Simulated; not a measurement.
Ga(NH2tBu)Et3 (C10H26GaN), relaxed as a singlet with RKS PBE-D4/def2-SVP, starting from the GFN2-xTB geometry. Force threshold 0.03 eV/Å.

Start:

Cartesian coordinates in Å:
```
Ga 0.184 -0.388 -0.877
N -0.673 0.849 0.785
C -0.726 0.594 2.234
C -1.416 1.763 2.946
C -1.504 -0.699 2.451
C 0.708 0.438 2.728
H -0.168 1.720 0.615
H -1.620 0.998 0.432
H -0.874 2.692 2.778
H -1.457 1.584 4.017
H -2.436 1.887 2.584
H -2.523 -0.600 2.082
H -1.015 -1.506 1.909
H -1.542 -0.951 3.507
H 1.190 -0.369 2.178
H 1.273 1.354 2.565
H 0.724 0.205 3.789
C 2.213 -0.397 -0.489
C 2.987 -0.680 -1.783
H 2.491 -1.157 0.252
H 2.557 0.563 -0.081
H 4.067 -0.667 -1.617
H 2.717 -1.659 -2.184
H 2.749 0.067 -2.542
C -0.424 0.946 -2.343
C 0.112 2.378 -2.209
H -1.520 0.984 -2.428
H -0.081 0.551 -3.310
H -0.089 2.964 -3.108
H -0.351 2.900 -1.369
H 1.191 2.370 -2.047
C -0.880 -2.159 -0.837
C -0.874 -2.806 -2.229
H -1.923 -2.001 -0.534
H -0.458 -2.876 -0.120
H -1.446 -3.736 -2.241
H -1.309 -2.128 -2.965
H 0.146 -3.030 -2.544
```

| step | energy (eV) | largest force component (eV/Å) | SCF passes |
| --- | --- | --- | --- |
| 1 | -64623.1994 | 0.779 | 22 |
| 2 | -64623.4371 | 0.378 | 19 |
| 3 | -64623.4639 | 0.102 | 19 |
| 4 | -64623.4668 | 0.075 | 20 |
| 5 | -64623.4679 | 0.020 | 20 |
| 6 | -64623.4683 | 0.026 | 19 |
| 7 | -64623.4686 | 0.029 | 19 |
| 8 | -64623.4688 | 0.025 | 20 |

Force components are those of the run's own axes.

End:

```xyz
38

Ga    0.1305   -0.3481   -0.8719
N    -0.7305    0.8674    0.7427
C    -0.7272    0.5661    2.2106
C    -1.4087    1.7201    2.9672
C    -1.4962   -0.7426    2.4306
C     0.7302    0.4188    2.6655
H    -0.2783    1.7815    0.5852
H    -1.7041    0.9986    0.4282
H    -0.8725    2.6784    2.8051
H    -1.4225    1.5246    4.0583
H    -2.4602    1.8518    2.6366
H    -2.5417   -0.6612    2.0671
H    -1.0148   -1.5830    1.8959
H    -1.5330   -0.9872    3.5102
H     1.2294   -0.4171    2.1402
H     1.3108    1.3425    2.4627
H     0.7722    0.2254    3.7553
C     2.1147   -0.3558   -0.4984
C     2.9200   -0.6430   -1.7750
H     2.3602   -1.1132    0.2787
H     2.4240    0.6249   -0.0719
H     4.0204   -0.6472   -1.6076
H     2.6616   -1.6314   -2.2125
H     2.7194    0.1107   -2.5665
C    -0.4157    0.9498   -2.3285
C     0.2203    2.3427   -2.2320
H    -1.5262    1.0306   -2.3767
H    -0.1264    0.4783   -3.2948
H    -0.0469    3.0151   -3.0783
H    -0.0843    2.8896   -1.3084
H     1.3304    2.2872   -2.2042
C    -0.8981   -2.0827   -0.8264
C    -0.8160   -2.8206   -2.1719
H    -1.9635   -1.8816   -0.5726
H    -0.5115   -2.7384   -0.0144
H    -1.3801   -3.7800   -2.1802
H    -1.2193   -2.2041   -3.0037
H     0.2333   -3.0668   -2.4443
```

By distances, no bond broke or formed. The bond that changes most is Ga1–C32, from 2.07 to 2.02 Å (atoms count from 1).

The force fell under the threshold at step 5, but the optimiser went on. No frequencies were taken in this run, so the end may be a saddle point.

Run time 64 s (4 threads of Arm Neoverse V1 on a shared host).
